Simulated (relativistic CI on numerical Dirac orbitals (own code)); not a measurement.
## Bh84+: sensitivity of the levels to the model

Base calculation: Dirac-Coulomb-Breit CI, orbitals from a KLI potential per configuration, QED by a radiative potential, unscaled Slater integrals.

CI space (outside the closed core [Ne]): 3s2.3p6.3d5, 3s2.3p5.3d6, 3s2.3p4.3d7, 3s.3p6.3d6, 3p6.3d7, 3s.3p5.3d7, 3s2.3p6.3d4.4s, 3s2.3p6.3d4.4p, 3s2.3p4.3d6.4s, 3s2.3p6.3d4.4d, 3s2.3p5.3d5.4s, 3s2.3p6.3d4.4f, 3s2.3p4.3d6.4p, 3s2.3p6.3d3.4s2, 3s2.3p5.3d5.4p, 3s.3p5.3d6.4s, 3s2.3p6.3d3.4s.4p, 3s2.3p6.3d3.4s.4d, 3s2.3p6.3d4.5s, 3s2.3p6.3d3.4p2, 3s2.3p5.3d4.4s2, 3s.3p6.3d5.4s, 3s2.3p6.3d4.5d, 3p6.3d6.4s, 3s2.3p6.3d4.5g, 3s2.3p4.3d5.4s2, 3s.3p6.3d4.4s2, 3s2.3p6.3d4.6s. Levels of other configurations are missing.

Variants: (1) QED terms removed. Shifts of the energy above 3s2.3p6.3d5 2D_5/2, in eV, for the lowest level and the first level of each name with at least 55 % of one term (blank where a level changes its place among those of its configuration and J or its character, or is not in the variant):

```csv
Level,Base,Δ(1)
3s2.3p6.3d5 2D_5/2,0.00,0.00
3s2.3p6.3d5 2D_3/2,458.33,-0.82
3s2.3p6.3d5 4G_9/2,795.06,-1.65
3s2.3p6.3d5 2I_13/2,796.02,-1.65
3s2.3p6.3d5 4D_1/2,807.99,-1.64
3s2.3p6.3d5 4F_5/2,826.22,-1.64
3s2.3p6.3d5 2P_3/2,876.68,-1.63
3s2.3p5.3d6 4H°_13/2,1300.55,+3.16
3s2.3p5.3d6 4I°_15/2,1311.03,+3.17
```

At this charge energies of transitions that change n are usually good to better than 1 %, and those within a shell (Δn = 0) to a few per cent.

Ionisation energy from the two ground configurations alone: base 11978.6 eV. The NIST ASD value (theoretical) is 11980 eV.

LS names give the leading component of a level, which can be under half, so a name can repeat, a term be missing and a line seem to break the LS rules.

Cost: of two timed runs behind this, the shorter took 13 s of wall time and the longer 15 s, on one thread (processor not recorded).
